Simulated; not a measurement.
At LIII, configuration [Ar] 3d10 4s2 4p3 (the NIST ground configuration).

Method: non-relativistic Kohn-Sham, PBE, spin-polarised, spherical densities, point nucleus; open shells are filled with parallel spins first (spin-orbit coupling, left out, can overturn this in heavy ions); relativity is left out, which matters for an element this heavy; computed with a radial shooting solver on a logarithmic mesh with Libxc functionals.

Energy parts (hartree):
| part | energy |
|---|---|
| total | -19237.0063 |
| kinetic | 19235.1817 |
| electron-nucleus | -41755.6006 |
| Hartree | 3556.0194 |
| exchange-correlation | -272.6067 |

Orbitals (lengths in bohr, moments of r in powers of bohr; r(max) is where P^2 peaks; r(90%) holds 90 % of the orbital's charge):
| orbital | occ. | eigenvalue (hartree) | r(max) | r(90%) | <r> |
|---|---|---|---|---|---|
| 1s up | 1 | -3233.246 | 0.01182 | 0.0316 | 0.01780 |
| 1s down | 1 | -3233.116 | 0.01182 | 0.0316 | 0.01780 |
| 2s up | 1 | -634.6629 | 0.06403 | 0.114 | 0.07461 |
| 2s down | 1 | -634.5951 | 0.06403 | 0.114 | 0.07461 |
| 2p up | 3 | -616.1346 | 0.04960 | 0.102 | 0.06298 |
| 2p down | 3 | -616.0213 | 0.04961 | 0.102 | 0.06298 |
| 3s up | 1 | -226.3683 | 0.1723 | 0.266 | 0.1836 |
| 3s down | 1 | -226.2436 | 0.1723 | 0.266 | 0.1835 |
| 3p up | 3 | -217.7941 | 0.1616 | 0.258 | 0.1741 |
| 3p down | 3 | -217.6542 | 0.1616 | 0.258 | 0.1740 |
| 3d up | 5 | -202.1315 | 0.1261 | 0.232 | 0.1511 |
| 3d down | 5 | -202.0072 | 0.1261 | 0.231 | 0.1510 |
| 4s up | 1 | -112.9923 | 0.3535 | 0.498 | 0.3546 |
| 4s down | 1 | -112.3441 | 0.3532 | 0.499 | 0.3548 |
| 4p up | 3 | -109.1441 | 0.3477 | 0.496 | 0.3494 |
| 4p down | 0 | -108.5029 | 0.3473 | 0.497 | 0.3495 |

The highest occupied level is 4p up at -2970.0 eV. Summed over all electrons, <r^2> = 1.289 bohr^2, which gives a Langevin (diamagnetic) susceptibility term of -1.02 x 10^-6 cm^3/mol. Spin moment in Bohr magnetons: 3. Virial ratio -V/T = 2.00009. The electron density at the nucleus is 4.43e+05 e/bohr^3. The spin density at the nucleus is -8.562 e/bohr^3 (1s -9.446, 2s 1.079, 3s -1.358, 4s 1.163). For comparison, the ionisation energy in NIST's Atomic Spectra Database is 3042 eV (theoretical). In exact Kohn-Sham theory the highest level is minus the ionisation energy, but local and semilocal functionals leave it too shallow, through self-interaction and a potential that decays too fast; potentials with the right tail come closer. The density falls to 0.001 e/bohr^3 at r = 0.87 bohr.

The calculation behind this took 0.17 s on one thread (processor not recorded).
